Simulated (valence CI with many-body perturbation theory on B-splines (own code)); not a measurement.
## E1 transitions of Mt LXXIX

Computed by valence CI with perturbative core correlation (CI+MBPT): three valence electrons over a frozen Dirac-Fock core [Ar] 3d10, a basis of 11 s, 11 p, 10 d, 8 f, 5 g, 2 h functions for each j, with the one-electron correlation potential Σ1 (screened to all orders), the two-electron term Σ2, the three-electron term Σ3, Breit, model QED; selected single and double excitations, second order for the rest, scaled by the run's own slope (own B-spline code, finite nucleus).

No measured spectrum was set against this ion. As an estimate, large intervals hold to a few tenths of a per cent, small ones and those within an open d or f shell to about a per cent.

Lines 1 to 50 of 545 in falling wavelength, among levels below 24663 × 10³ cm⁻¹, chosen from the strongest by gf and those to the six lowest levels. Wavelengths and rates use the calculated energies. Electric multipoles are in the length gauge with retardation, E1 and E2 with the static RPA response of the core. Weak lines are less certain than strong ones. Lines between different terms over intervals too small for the method are left out, as are lines whose strength nearly cancels. Where a level lies close to another of its J and parity, the split of strength between their lines is uncertain. The highest levels of a list are the least certain.

Levels are named by their leading jj configuration (3d3/2^4 stands for four electrons in 3d with j = 3/2), which in mixed levels can hold well under half, so a name can repeat and another be missing. Letters in brackets count levels of one name in rising energy.

```
λ vac (nm)                          Upper                       Lower   A (s⁻¹)  S (a.u.)
     12.61         (4s 4p1/2 5p1/2) J=1/2     (4s 4p1/2 5s) J=1/2 [a]  3.80e+10  7.54e-02
     12.57         (4s 4p1/2 5p1/2) J=3/2         (4s 4p1/2 5s) J=3/2  2.40e+10  9.41e-02
     12.06             (4s^2 5p1/2) J=1/2             (4s^2 5s) J=1/2  4.53e+10  7.83e-02
     7.025     (4s 4p1/2 4p3/2) J=3/2 [a]          (4s^2 4p3/2) J=3/2  7.94e+09  5.43e-03
     6.865      (4p1/2 4d3/2 4d5/2) J=9/2  (4s 4d3/2 4d5/2) J=7/2 [b]  2.69e+10  4.30e-02
     6.762      (4p1/2 4p3/2 4f5/2) J=9/2  (4s 4p3/2 4f5/2) J=7/2 [b]  3.76e+10  5.74e-02
     6.720      (4p1/2 4d3/2 4f5/2) J=9/2  (4s 4d3/2 4f5/2) J=7/2 [a]  5.46e+10  8.17e-02
     6.619  (4p1/2 4p3/2 4d5/2) J=7/2 [b]  (4s 4p3/2 4d5/2) J=5/2 [b]  4.01e+10  4.60e-02
     6.615     (4p1/2 4p3/2 4f7/2) J=11/2  (4s 4p3/2 4f7/2) J=9/2 [b]  5.23e+10  8.96e-02
     6.553         (4s 4p1/2 4f5/2) J=7/2          (4s^2 4f5/2) J=5/2  6.10e+10  6.77e-02
     6.524  (4p1/2 4p3/2 4f7/2) J=9/2 [b]  (4s 4p3/2 4f7/2) J=7/2 [b]  4.40e+10  6.03e-02
     6.518          (4p1/2 4d5/2^2) J=9/2          (4s 4d5/2^2) J=7/2  5.19e+10  7.09e-02
     6.495         (4s 4p1/2 4d5/2) J=7/2          (4s^2 4d5/2) J=5/2  5.57e+10  6.02e-02
     6.454         (4s 4p1/2 4p3/2) J=5/2          (4s^2 4p3/2) J=3/2  4.99e+10  3.98e-02
     6.440         (4s 4p1/2 4f7/2) J=9/2          (4s^2 4f7/2) J=7/2  7.54e+10  9.94e-02
     6.420      (4p1/2 4d3/2 4d5/2) J=9/2      (4s 4p3/2 4f5/2) J=9/2  3.17e+10  4.14e-02
     6.370          (4p1/2 4d5/2^2) J=5/2          (4s 4d5/2^2) J=3/2  5.01e+10  3.84e-02
     6.303     (4s 4p1/2 4f7/2) J=7/2 [b]          (4s^2 4f7/2) J=7/2  5.76e+10  5.69e-02
     6.297     (4s 4p1/2 4f5/2) J=5/2 [b]          (4s^2 4f5/2) J=5/2  5.62e+10  4.16e-02
     6.216         (4s 4p1/2 4f7/2) J=5/2          (4s^2 4f7/2) J=7/2  7.09e+10  5.04e-02
     6.191      (4p1/2 4p3/2 4d3/2) J=7/2      (4s 4p3/2 4d3/2) J=7/2  4.61e+10  4.32e-02
     6.176     (4s 4p1/2 4d5/2) J=5/2 [b]          (4s^2 4d5/2) J=5/2  5.66e+10  3.95e-02
     6.162          (4p1/2^2 4p3/2) J=3/2  (4s 4p1/2 4p3/2) J=3/2 [b]  5.35e+10  2.47e-02
     6.136      (4p1/2 4p3/2 4f5/2) J=9/2      (4s 4d3/2 4d5/2) J=9/2  4.33e+10  4.94e-02
     6.133             (4s 4p1/2^2) J=1/2          (4s^2 4p1/2) J=1/2  1.16e+11  2.64e-02
     6.092          (4p1/2^2 4d5/2) J=5/2      (4s 4p1/2 4d5/2) J=3/2  5.60e+10  3.75e-02
     6.022          (4p1/2^2 4f5/2) J=5/2      (4s 4p1/2 4f5/2) J=3/2  7.07e+10  4.57e-02
     6.020          (4p1/2^2 4d5/2) J=5/2  (4s 4p1/2 4d5/2) J=5/2 [b]  7.07e+10  4.57e-02
     6.017          (4p1/2 4d3/2^2) J=3/2          (4s 4d3/2^2) J=5/2  9.28e+10  3.99e-02
     6.008          (4p1/2 4d5/2^2) J=5/2          (4s 4d5/2^2) J=5/2  5.74e+10  3.69e-02
     6.001  (4p1/2 4p3/2 4f7/2) J=7/2 [b]  (4s 4p3/2 4f7/2) J=5/2 [a]  6.54e+10  5.58e-02
     6.000          (4p1/2^2 4f5/2) J=5/2  (4s 4p1/2 4f5/2) J=5/2 [b]  8.35e+10  5.34e-02
     5.967          (4p1/2^2 4f7/2) J=7/2      (4s 4p1/2 4f7/2) J=5/2  9.98e+10  8.37e-02
     5.917          (4p1/2 4d5/2^2) J=7/2          (4s 4d5/2^2) J=9/2  9.32e+10  7.63e-02
     5.909  (4p1/2 4p3/2 4f7/2) J=5/2 [b]      (4s 4p3/2 4f7/2) J=3/2  9.52e+10  5.82e-02
     5.889          (4p1/2^2 4f7/2) J=7/2  (4s 4p1/2 4f7/2) J=7/2 [b]  9.72e+10  7.84e-02
     5.889  (4p1/2 4p3/2 4d5/2) J=3/2 [a]  (4s 4p3/2 4d5/2) J=5/2 [a]  1.02e+11  4.12e-02
     5.881          (4p1/2 4d5/2^2) J=9/2          (4s 4d5/2^2) J=9/2  5.35e+10  5.37e-02
     5.873     (4s 4p1/2 4p3/2) J=3/2 [b]          (4s^2 4p3/2) J=3/2  7.66e+10  3.06e-02
     5.855  (4p1/2 4p3/2 4f7/2) J=5/2 [a]  (4s 4p3/2 4f7/2) J=7/2 [a]  8.04e+10  4.78e-02
     5.828  (4p1/2 4p3/2 4d5/2) J=5/2 [a]  (4s 4p3/2 4d5/2) J=5/2 [a]  5.96e+10  3.50e-02
     5.812  (4p1/2 4p3/2 4f7/2) J=7/2 [a]  (4s 4p3/2 4f7/2) J=9/2 [a]  9.31e+10  7.22e-02
     5.788         (4s 4p1/2 4p3/2) J=1/2          (4s^2 4p3/2) J=3/2  8.32e+10  1.59e-02
     5.785          (4p1/2^2 4f5/2) J=5/2      (4s 4p1/2 4f5/2) J=7/2  1.49e+11  8.54e-02
     5.774          (4p1/2^2 4f7/2) J=7/2      (4s 4p1/2 4f7/2) J=9/2  1.42e+11  1.08e-01
     5.760          (4p1/2^2 4d3/2) J=3/2      (4s 4p1/2 4d3/2) J=5/2  1.60e+11  6.04e-02
     5.752  (4p1/2 4p3/2 4f5/2) J=7/2 [a]      (4s 4p3/2 4f5/2) J=9/2  7.58e+10  5.70e-02
     5.745  (4p1/2 4p3/2 4f7/2) J=9/2 [b]  (4s 4p3/2 4f7/2) J=9/2 [a]  6.00e+10  5.61e-02
     5.745          (4p1/2^2 4d5/2) J=5/2      (4s 4p1/2 4d5/2) J=7/2  1.45e+11  8.14e-02
     5.743  (4p1/2 4p3/2 4f7/2) J=9/2 [a]     (4s 4p3/2 4f7/2) J=11/2  1.13e+11  1.06e-01
```

Timing: the calculation behind this took 2.1 min (wall time) on one thread of Intel Xeon Platinum 8259CL (Skylake/Cascade Lake). The host was shared, so the time is rough.
